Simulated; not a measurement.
**Telling isomers of CO3Si apart by their spectra**

These gas-phase data were calculated for one isomer of CO3Si at BLYP-D3(BJ)/def2-SVP (harmonic, unscaled wavenumbers; equilibrium rotational constants with average atomic masses):

| Property | Result |
| --- | --- |
| rotational constants | 13.12, 3.888, 2.999 GHz |
| all wavenumbers above 1500 cm⁻¹ | 1888 |
| dipole moment | 4.00 D (PBE0/def2-TZVPD) |

Candidates:

(1) `O=C1O[Si]O1`, a singlet
(2) `O=[Si]1O[C]O1`, a singlet

Assign the data to one candidate and say why.

Candidate (1). The band at 1888 cm⁻¹ lies where the C=O stretch is expected; (2) has no mode between 1680 and 1980 cm⁻¹.

The same quantities for all candidates:

```tsv
	rotational constants (GHz)	wavenumbers above 1500 cm⁻¹	dipole (D)	E above the lowest, BLYP-D3(BJ)/def2-SVP (kcal/mol)
(1)	13.12, 3.888, 2.999	1888	4.00	0.0
(2)	13.71, 3.653, 2.884	none	0.55	43.7
```

Programs: an electronic-structure code.

Time and hardware: 6 timed runs behind this (inputs of 5 atoms) needed 12 to 50 s of wall time each (median 14 s), on one thread of Arm Neoverse N1. The hosts were shared, and the program was a development build.
